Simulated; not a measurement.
Reactions of CH3ClFNOSi (`NC(=O)[SiH](F)Cl`).

Isolated molecules relaxed with PBE0-D4/def2-TZVP; ΔE leaves out vibrations. CCSD(T)/CBS is the MP2 limit (def2-TZVPP, def2-QZVPP) plus CCSD(T) − MP2 in def2-TZVPP, frozen cores. This one scheme is used for every species. Functionals use def2-TZVPP. B3LYP here is the variant with VWN-RPA as its local correlation; programs differ in this. For Ge, Se outer-core shells are correlated without core-valence functions, which leaves a few kJ/mol of doubt a bond. Scalar relativity is left out up to krypton. Each species was taken in one conformer, which may not be the lowest.

| reaction | B3LYP-D4 (eV) | ωB97M-V (eV) | PBE-D4 (eV) | PBE0-D4 (eV) | CCSD(T)/CBS(def2) (eV) |
| --- | --- | --- | --- | --- | --- |
| `NC(=O)[SiH](F)Cl` + `C=C([SiH3])[SeH]` → `NC(=O)[SiH2]Cl` + `C=C([SeH])[SiH2]F` | 0.00 | 0.00 | 0.00 | 0.00 | -0.01 |
| `NC(=O)[SiH](F)Cl` + `C[SiH](Cl)S[SiH2]Cl` → `C[Si@@H](Cl)S[Si@@H](F)Cl` + `NC(=O)[SiH2]Cl` | -0.07 | -0.08 | -0.08 | -0.08 | -0.07 |
| `NC(=O)[SiH](F)Cl` + `C#[C][GeH3]` → `F[SiH](Cl)C#[C][GeH3]` + `NC=O` | -0.55 | -0.53 | -0.50 | -0.55 | -0.57 |
| `NC(=O)[SiH](F)Cl` + `N=C=O` → `O=C=N[SiH](F)Cl` + `NC=O` | -1.18 | -1.19 | -1.04 | -1.16 | -1.21 |
| `NC(=O)[SiH](F)Cl` + `C#CCC` → `C#CC[SiH](F)Cl` + `CC(N)=O` | -0.42 | -0.48 | -0.39 | -0.47 | -0.46 |
| `NC(=O)[SiH](F)Cl` + `F[SiH2]C[SiH3]` → `F[SiH](Cl)C[SiH3]` + `NC(=O)[SiH2]F` | -0.09 | -0.10 | -0.09 | -0.09 | -0.10 |
| `NC(=O)[SiH](F)Cl` + `N[SiH2]CCl` → `N[SiH](F)Cl` + `NC(=O)[SiH2]CCl` | -0.20 | -0.23 | -0.21 | -0.22 | -0.23 |
| `NC(=O)[SiH](F)Cl` + `[NH2][GeH3]` → `F[SiH](Cl)[NH][GeH3]` + `NC=O` | -1.02 | -1.05 | -0.91 | -1.01 | -1.07 |
| `NC(=O)[SiH](F)Cl` + `CC(C)C#N` → `N#C[SiH](F)Cl` + `CC(C)C(N)=O` | -0.25 | -0.32 | -0.18 | -0.24 | -0.36 |
| `NC(=O)[SiH](F)Cl` + `O[SiH](Cl)[SiH2]F` → `O[Si@H](Cl)[Si@H](F)Cl` + `NC(=O)[SiH2]F` | -0.06 | -0.05 | -0.06 | -0.05 | -0.05 |

Largest T1 diagnostic: 0.018, for `N=C=O`.

Wall-clock times of runs on species here (4 to 15 atoms): PBE-D4/def2-TZVPP single point (27 runs), 0.35 to 6.5 s each on 2 to 4 threads, plus one NVIDIA H100 GPU for 4 of the runs; PBE0-D4/def2-TZVP vibrational analysis (15 runs), 7 s to 3.2 min each on 2 to 4 threads, plus one NVIDIA H100 GPU for 2 of the runs. They ran on various AMD EPYC, Arm Neoverse and Intel Xeon processors (where recorded). Some hosts and some GPUs were shared, so the times are rough. The program was a development build.
